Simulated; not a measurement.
Reaction (substitution at a C–O bond): `COC(=S)[TeH]` + `[OH][Ti]([F])([F])[SeH]` → `C[O][Ti]([F])([F])[SeH]` + `OC(=S)[TeH]`

Computed with an electronic-structure code on PBE0-D4/def2-TZVP structures; ΔE is electronic, products minus reactants. CCSD(T)/CBS is the MP2 limit (def2-TZVPP, def2-QZVPP) plus CCSD(T) − MP2 in def2-TZVPP, frozen cores. DFT in def2-TZVPP. B3LYP here is the variant with VWN-RPA as its local correlation; programs differ in this. def2 core potentials past Kr. For Se, Te, Ti outer-core shells are correlated without core-valence functions, which leaves a few kJ/mol of doubt a bond. Scalar relativity is left out up to krypton. One conformer a species, not always the lowest.

`COC(=S)[TeH]`:

Cartesian coordinates in Å:
```
C -0.923 0.057 0.735
O 0.176 0.932 0.523
C 1.113 0.672 -0.365
S 2.366 1.674 -0.605
Te 1.134 -1.053 -1.593
H -1.522 0.524 1.513
H -1.515 -0.043 -0.178
H -0.576 -0.922 1.071
H -0.252 -1.843 -1.102
```

`[OH][Ti]([F])([F])[SeH]`:

Cartesian coordinates in Å:
```
O -1.398 1.027 -0.242
Ti -0.074 0.058 0.390
F 0.812 0.909 1.641
F -0.610 -1.485 1.020
Se 1.338 -0.318 -1.541
H -2.300 0.952 -0.556
H 2.233 -1.143 -0.712
```

`C[O][Ti]([F])([F])[SeH]`:

```xyz
10

C    -0.935   -1.401    1.088
O    -0.365   -0.430    0.265
Ti    0.205    0.742   -0.875
F    -0.927    2.071   -1.076
F     0.518    0.028   -2.451
Se    2.271    1.523    0.132
H    -1.930   -1.080    1.407
H    -0.304   -1.543    1.969
H    -1.014   -2.347    0.547
H     2.481    2.436   -1.005
```

`OC(=S)[TeH]`:

Cartesian coordinates in Å:
```
O -0.050 0.915 1.290
C 0.344 0.026 0.375
S 1.719 -0.793 0.523
Te -1.028 -0.170 -1.255
H -0.894 1.326 1.064
H -0.091 -1.305 -1.998
```

```csv
level,ΔE (kJ/mol),difference from CCSD(T)/CBS
PBE-D4,-0.7,2.0
r2SCAN-D4,-1.8,0.9
PBE0-D4,-1.9,0.8
B3LYP-D4,-3.1,-0.4
ωB97X-V,-1.8,0.9
r2SCAN,-2.3,0.4
HF/def2-TZVPP,-11.0,-8.3
SCS-MP2/def2-TZVPP,-6.8,-4.1
MP2/CBS(def2),-1.9,0.8
CCSD/CBS(def2),-3.0,-0.3
CCSD(T)/CBS,-2.7,0
```

Largest T1 diagnostic among the species: 0.023, so the coupled-cluster value is less sure than usual.

The D4 term adds +4.6 kJ/mol with B3LYP and +2.3 kJ/mol with PBE0; it sums over pairs of atoms, weighted by their polarisabilities, and B3LYP, whose exchange is more repulsive, gets the larger term. In def2-TZVPP, CCSD(T) changes the Hartree–Fock value by +5.1 kJ/mol (the triples alone add +0.3 kJ/mol) and MP2 changes it by +5.8 kJ/mol.

CCSD(T)/CBS has its own doubt, a few kJ/mol and more with outer-core shells, so smaller differences from it don't rank the levels.

Wall times of runs on species here (6 to 10 atoms): PBE-D4/def2-TZVPP single point (4 runs), 2.7 to 4 s each on 2 to 4 threads, plus one NVIDIA H100 GPU for one of the runs; r2SCAN-D4/def2-TZVPP single point (4 runs), 2.7 to 8.6 s each on 2 to 4 threads, plus one NVIDIA H100 GPU for one of the runs; MP2/def2-QZVPP single point (4 runs), 3.7 to 23 s each on 2 to 4 threads, plus one NVIDIA H100 GPU for 2 of the runs; PBE0-D4/def2-TZVP vibrational analysis, 1.9 min on 2 threads. They ran on AMD EPYC 7R13 or Arm Neoverse V1. The hosts and some GPUs were shared, so the times are rough. The program was a development build.
